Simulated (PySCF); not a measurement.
The aim was a calculation of HBF₂Se (SMILES FB(F)[SeH]), singlet, geometry from GFN2-xTB with PySCF with PBE/6-31G, TDA.

Input for PySCF:
```python
from pyscf import gto, scf, dft, tdscf

mol = gto.Mole()
mol.atom = '''
    B     0.199300   -0.589442    0.700038
    F     1.334331   -1.241756    0.782258
    F    -0.670424   -0.800518    1.663360
    Se   -0.161590    0.598408   -0.741537
    H    -1.477610    0.981826   -0.298507
'''
mol.basis = 'sto-3g'
mol.charge = 0
mol.spin = 0
mol.verbose = 4
mol.build()

mf = dft.RKS(mol)
mf.xc = 'pbe'
mf.kernel()
td = mf.TDA()
td.nstates = 5
td.kernel()
td.analyze()
```

What the program printed (banner, timings and long lists left out):

```
PySCF version 2.14.0

[INPUT] verbose = 4
[INPUT] num. atoms = 5
[INPUT] num. electrons = 58
[INPUT] charge = 0
[INPUT] spin (= nelec alpha-beta = 2S) = 0
[INPUT] symmetry False subgroup None
[INPUT] Mole.unit = angstrom
[INPUT] Symbol           X                Y                Z      unit          X                Y                Z       unit  Magmom
[...]
nuclear repulsion = 233.972077666986
number of shells = 18
number of NR pGTOs = 102
number of NR cGTOs = 34
basis = sto-3g
ecp = {}

******** <class 'pyscf.dft.rks.RKS'> ********
method = RKS
initial guess = minao
damping factor = 0
level_shift factor = 0
DIIS = <class 'pyscf.scf.diis.CDIIS'>
diis_start_cycle = 1
diis_space = 8
diis_damp = 0
SCF conv_tol = 1e-09
SCF conv_tol_grad = None
SCF max_cycles = 50
direct_scf = True
direct_scf_tol = 1e-13
XC library pyscf.dft.libxc version 7.1.2
    S. Lehtola, C. Steigemann, M. J. T. Oliveira, and M. A. L. Marques,  SoftwareX 7, 1–5 (2018)
XC functionals = pbe
    J. P. Perdew, K. Burke, and M. Ernzerhof,  Phys. Rev. Lett. 77, 3865 (1996)
    J. P. Perdew, K. Burke, and M. Ernzerhof,  Phys. Rev. Lett. 78, 1396 (1997)
    J. P. Perdew, K. Burke, and M. Ernzerhof,  Phys. Rev. Lett. 77, 3865 (1996)
    J. P. Perdew, K. Burke, and M. Ernzerhof,  Phys. Rev. Lett. 78, 1396 (1997)
radial grids:
    Treutler-Ahlrichs [JCP 102, 346 (1995); DOI:10.1063/1.469408] (M4) radial grids

becke partition: Becke, JCP 88, 2547 (1988); DOI:10.1063/1.454033
pruning grids: <function nwchem_prune>
grids dens level: 3
symmetrized grids: False
atomic radii adjust function: <function treutler_atomic_radii_adjust>
small_rho_cutoff = 0
Set gradient conv threshold to 3.16228e-05
Initial guess from minao.
tot grids = 72808
init E= -2593.69381372412
[...]
cycle= 1 E= -2596.1471962949  delta_E= -2.45  |g|= 0.608  |ddm|= 2.97
[...]
cycle= 2 E= -2596.0381075711  delta_E= 0.109  |g|= 0.846  |ddm|= 2.28
[...]
cycle= 3 E= -2596.29543409238  delta_E= -0.257  |g|= 0.0892  |ddm|= 1.36
[...]
cycle= 4 E= -2596.29779347621  delta_E= -0.00236  |g|= 0.0531  |ddm|= 0.222
[...]
cycle= 5 E= -2596.29869190223  delta_E= -0.000898  |g|= 0.0135  |ddm|= 0.0867
[...]
cycle= 6 E= -2596.29877136714  delta_E= -7.95e-05  |g|= 0.00131  |ddm|= 0.0274
[...]
cycle= 7 E= -2596.29877210214  delta_E= -7.35e-07  |g|= 0.000585  |ddm|= 0.00394
[...]
cycle= 8 E= -2596.29877224374  delta_E= -1.42e-07  |g|= 3.18e-05  |ddm|= 0.0011
[...]
cycle= 9 E= -2596.29877224415  delta_E= -4.08e-10  |g|= 2.35e-06  |ddm|= 6.37e-05
[...]
Extra cycle  E= -2596.29877224414  delta_E= 2.73e-12  |g|= 3.53e-06  |ddm|= 7.48e-06
converged SCF energy = -2596.29877224414

******** <class 'pyscf.tdscf.rks.TDA'> for <class 'pyscf.dft.rks.RKS'> ********
nstates = 5 singlet
deg_eia_thresh = 1.000e-03
wfnsym = None
conv_tol = 1e-05
eigh lindep = 1e-12
eigh level_shift = 0
eigh max_cycle = 100

Excitation energies (eV)
[7.74859416 7.75161788 8.1553601  8.75229032 9.77003827]

** Singlet excitation energies and oscillator strengths **
Excited State   1:      7.74859 eV    160.01 nm  f=0.0099
      28 -> 30        0.70362
Excited State   2:      7.75162 eV    159.95 nm  f=0.1636
      28 -> 31       -0.14945
      28 -> 32        0.14654
      29 -> 30       -0.66924
Excited State   3:      8.15536 eV    152.03 nm  f=0.0000
      27 -> 30       -0.70694
Excited State   4:      8.75229 eV    141.66 nm  f=0.0091
      29 -> 31        0.70131
Excited State   5:      9.77004 eV    126.90 nm  f=0.0022
      27 -> 31       -0.69857

** Transition electric dipole moments (AU) **
state          X           Y           Z        Dip. S.      Osc.
  1         0.0897      0.1736      0.1173      0.0519      0.0099
  2        -0.1928      0.5826     -0.6962      0.8612      0.1636
  3        -0.0025     -0.0048     -0.0033      0.0000      0.0000
  4        -0.0816     -0.1556     -0.1078      0.0425      0.0091
  5        -0.0312     -0.0405      0.0822      0.0094      0.0022

** Transition velocity dipole moments (imaginary part, AU) **
state          X           Y           Z        Dip. S.      Osc.
  1         0.0100      0.0189      0.0132      0.0006      0.0015
  2        -0.0011     -0.0156      0.0233      0.0008      0.0018
  3         0.0016      0.0031      0.0022      0.0000      0.0000
  4        -0.0008     -0.0016     -0.0011      0.0000      0.0000
  5        -0.0022     -0.0027      0.0056      0.0000      0.0001

** Transition magnetic dipole moments (imaginary part, AU) **
state          X           Y           Z
  1        -1.0716      0.2195      0.4948
  2         0.0247      0.0410      0.0275
  3         0.3308     -0.4096      0.3408
  4        -0.0243     -0.3285      0.4926
  5        -0.0223     -0.0425     -0.0295
```

**Question.** What went wrong, and how is it mended?

**Answer.** A minimal basis was used for excited states. The run ends without an error and gives excitation energies of 7.75, 7.75, 8.16, 8.75, 9.77 eV, where the correct input gives 6.53, 6.83, 7.73, 8.09, 8.47 eV. Mend: 6-31G.
```diff
 '''
-mol.basis = 'sto-3g'
+mol.basis = '6-31g'
 mol.charge = 0
```
